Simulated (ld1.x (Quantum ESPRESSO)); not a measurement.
## Logarithmic derivatives: dysprosium, PAW

ld1.x (Quantum ESPRESSO) 7.5 input, shortened:

```
&input
   title='Dy', zed=66., rel=1, dft='PW91', iswitch=3,
   config='[Xe] 4f10 5d0 6s2 6p0'
 /
 &inputp
   pseudotype=3, lpaw=.true., tm=.true., lloc=-2, rcloc=2.15,
   nlcc=.true., new_core_ps=.true., rcore=0.50,
   which_augfun='PSQ', rmatch_augfun=0.90
 /
8
5S  1  0   2.00   0.00  1.70  1.85  0.0
6S  2  0   2.00   0.00  1.70  1.85  0.0
5P  2  1   6.00   0.00  2.40  3.00  0.0
6P  3  1   0.00   0.00  2.40  3.00  0.0
5D  3  2   0.00   0.00  2.15  2.50  0.0
5D  3  2   0.00   1.70  2.15  2.50  0.0
4F  4  3  10.00   0.00  0.85  0.95  0.0
4F  4  3   0.00   0.55  0.85  0.95  0.0
 &test
   configts(1)='4f10 5s2 5p6 5d0 6s2 6p0'
 /
```

The phase is arctan(r·u′/u) with u = r·R(r), unwrapped; energies in Ry, scanned from -6 to 5 Ry. A pole is an energy at which the radial function vanishes at the test radius. The pseudo phase is shifted by a multiple of π to meet the all-electron one at the reference energy, and phase errors are pseudo minus all-electron; the curves can meet again beyond the range given. Levels narrower than the energy grid can be missing from the lists of poles.

```tsv
channel	radius (bohr)	reference energy (Ry)	poles, all-electron	poles, pseudo	unbroken range about the reference energy with phases within 0.05 rad	phase error 1 Ry above the reference energy (rad)
s	3.25	-0.28	-3.58, 1.51	-3.58, 1.51	below 4.3	-0.000
p	3.25	-0.09	-1.80, 2.63	-1.80, 1.56	below 0.3	-0.203
d	3.25	-0.09	0.47, 4.66	0.47, 4.62	the whole range	-0.000
f	3.25	-0.23	-0.21, 2.89	-0.21, 2.90	below 4.5	-0.000
```

Phases in the d channel:

```tsv
E (Ry)	all-electron	pseudo
-6.00	1.444	1.444
-5.48	1.438	1.438
-4.96	1.432	1.432
-4.44	1.423	1.423
-3.92	1.414	1.414
-3.40	1.402	1.402
-2.88	1.386	1.386
-2.36	1.365	1.365
-1.84	1.335	1.335
-1.32	1.284	1.284
-0.80	1.171	1.171
-0.28	0.560	0.560
0.24	-1.414	-1.414
0.76	-1.681	-1.681
1.28	-1.843	-1.843
1.80	-2.167	-2.167
2.32	-3.525	-3.527
2.84	-4.355	-4.356
3.36	-4.551	-4.552
3.88	-4.637	-4.639
4.40	-4.691	-4.693
4.92	-4.733	-4.736
```

Run time: the calculation behind this needed 1.9 s (wall time) on one thread (processor not recorded).
